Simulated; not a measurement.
Results of a calculation; reference values are marked as such.
All-electron atom: Cf in [Rn] 5f10 7s2. Code: a radial shooting solver on a logarithmic mesh with Libxc functionals. Model: scalar-relativistic Kohn-Sham, PBE, spin-polarised, spherical densities, finite nucleus; open shells are filled with parallel spins first (spin-orbit coupling, left out, can overturn this in heavy ions); Fermi nuclear charge, rms radius 5.84 fm (estimated from 0.836 A^(1/3) + 0.57 fm); hard spherical wall at 7 bohr.

Unscreened Slater integrals over Kohn-Sham orbitals (cm^-1). They are taken over the spin-up orbitals. Empty in this configuration: 6d.

\begin{tabular}{lr}
integral & value \\ \hline
F0(7s,7s) & 56186 \\
F0(7s,5f) & 69977 \\
G3(7s,5f) & 3954.4 \\
F0(7s,6p) & 67991 \\
G1(7s,6p) & 6939.6 \\
F0(7s,6d) & 59694 \\
G2(7s,6d) & 26679 \\
F0(5f,5f) & 170130 \\
F2(5f,5f) & 82976 \\
F4(5f,5f) & 53765 \\
F6(5f,5f) & 39340 \\
F0(5f,6p) & 134970 \\
F2(5f,6p) & 58884 \\
G2(5f,6p) & 39198 \\
G4(5f,6p) & 28622 \\
F0(5f,6d) & 83557 \\
F2(5f,6d) & 22929 \\
F4(5f,6d) & 11432 \\
G1(5f,6d) & 13129 \\
G3(5f,6d) & 9309.4 \\
G5(5f,6d) & 6859.8 \\
F0(6p,6p) & 119680 \\
F2(6p,6p) & 65018 \\
F0(6p,6d) & 80421 \\
F2(6p,6d) & 33273 \\
G1(6p,6d) & 33455 \\
G3(6p,6d) & 20557 \\
F0(6d,6d) & 65608 \\
F2(6d,6d) & 33667 \\
F4(6d,6d) & 21862 \\
\end{tabular}

Derived for the open shells (J is the average intra-shell exchange parameter used in DFT+U). 5f: F4/F2 = 0.648, F6/F2 = 0.474, J = (286 F2 + 195 F4 + 250 F6)/6435 = 6845 cm^-1.

The calculation behind this needed 0.39 s of wall time on one thread (processor not recorded).
